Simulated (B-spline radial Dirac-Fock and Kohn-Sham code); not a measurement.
X-ray lines that fill the L1 vacancy in Db⁷⁺

System: the Db⁷⁺ ion, configuration 1s2 2s2 2p6 3s2 3p6 3d10 4s2 4p6 4d10 4f14 5s2 5p6 5d10 5f12 6s2 6p6 (tabulated as the ground configuration, which this calculation does not bear out).

Input of the calculation (task.json; shells as n, l, electrons):

```json
{"items": [{
  "Z": 105,
  "q": 7,
  "cfg": [[1, 0, 2], [2, 0, 2], [2, 1, 6], [3, 0, 2], [3, 1, 6], [3, 2, 10], [4, 0, 2], [4, 1, 6], [4, 2, 10], [4, 3, 14], [5, 0, 2], [5, 1, 6], [5, 2, 10], [5, 3, 12], [6, 0, 2], [6, 1, 6]],
  "A": 268,
  "rrms": 5.9599,
  "do": ["binding", "quiet", "decay"],
  "holes": ["K", "L1", "L2", "L3", "M1", "M2", "M3", "M4", "M5", "N1", "N2", "N3", "N4", "N5", "N6", "N7"]
}]}
```

Command: `python xray_run.py task.json out`

Level of theory: independent-particle radiative and Coulomb Auger rates from relativistic LDA hole-state orbitals, with Dirac-Fock energies; a B-spline atomic structure program.

```tsv
line	multipole	energy (eV)	rate (s⁻¹)	share (%)
L1-L3	E1	8494.2	8.87e+14	11.8
Lβ4 (L1-M2)	E1	23897.0	2.79e+15	37.0
Lβ3 (L1-M3)	E1	25690.6	1.56e+15	20.6
L1-M4	E2	26404.1	1.71e+14	2.26
L1-M5	E2	26730.9	2.51e+14	3.32
Lγ2 (L1-N2)	E1	29750.5	7.80e+14	10.3
Lγ3 (L1-N3)	E1	30251.9	5.48e+14	7.26
L1-N4	E2	30595.3	3.23e+13	0.428
L1-N5	E2	30681.5	5.23e+13	0.693
L1-N6	E3	–	8.82e+11	0.0117
L1-N7	E3	–	1.05e+12	0.0140
L1-O2	E1	31409.0	2.17e+14	2.87
Lγ4 (L1-O3)	E1	31542.9	1.57e+14	2.08
L1-O4	E2	31684.7	7.09e+12	0.0939
L1-O5	E2	31704.7	1.16e+13	0.154
L1-P2	E1	31843.5	4.59e+13	0.608
L1-P3	E1	31871.8	3.24e+13	0.429
```

The listed lines hold 100.0 % of the radiative rate. A dash stands for an energy that rests on an unreliable hole state. The radiative width is 4.97 eV in the length form and 5.02 eV in the velocity form; the two differ because the transition energies are not eigenvalue differences of the potential that gave the orbitals.
